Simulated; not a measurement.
Ti II, 21 electrons, occupied as [Ar] 3d2 4s1. Calculated with a radial shooting solver on a logarithmic mesh with Libxc functionals: scalar-relativistic Kohn-Sham, PBEsol, spin-unpolarised, spherical densities, point nucleus.

Radial electron density D(r) = 4 pi r^2 rho(r):

| r (bohr) | D(r) (e/bohr) |
|---|---|
| 0.01037 | 6.377 |
| 0.01188 | 7.806 |
| 0.01361 | 9.464 |
| 0.01559 | 11.35 |
| 0.01786 | 13.44 |
| 0.02046 | 15.69 |
| 0.02344 | 18.03 |
| 0.02707 | 20.47 |
| 0.03102 | 22.58 |
| 0.03554 | 24.34 |
| 0.04071 | 25.57 |
| 0.04664 | 26.11 |
| 0.05344 | 25.89 |
| 0.06122 | 24.95 |
| 0.07071 | 23.37 |
| 0.08101 | 21.67 |
| 0.09281 | 20.24 |
| 0.1063 | 19.54 |
| 0.1218 | 19.90 |
| 0.1396 | 21.38 |
| 0.1599 | 23.66 |
| 0.1847 | 26.20 |
| 0.2116 | 27.79 |
| 0.2424 | 27.76 |
| 0.2777 | 25.73 |
| 0.3182 | 21.90 |
| 0.3645 | 17.12 |
| 0.4176 | 12.59 |
| 0.4823 | 9.244 |
| 0.5525 | 8.001 |
| 0.633 | 8.351 |
| 0.7253 | 9.426 |
| 0.8309 | 10.22 |
| 0.952 | 10.07 |
| 1.091 | 8.865 |
| 1.26 | 6.849 |
| 1.443 | 4.827 |
| 1.653 | 3.138 |
| 1.894 | 1.967 |
| 2.17 | 1.267 |
| 2.486 | 0.8842 |
| 2.848 | 0.6585 |
| 3.29 | 0.4782 |
| 3.769 | 0.3254 |
| 4.318 | 0.1946 |
| 4.947 | 0.09984 |
| 5.668 | 0.04308 |
| 6.493 | 0.01523 |
| 7.439 | 0.004268 |
| 8.592 | 0.0008322 |
| 9.843 | 0.0001311 |

D(r) has 3 maxima, at r = 0.0482, 0.226, 0.872 bohr, and minima at 0.109, 0.571 bohr, inside which lie 2.13, 10.45 electrons.

The calculation behind this took 0.15 s (wall time) on one thread (processor not recorded).
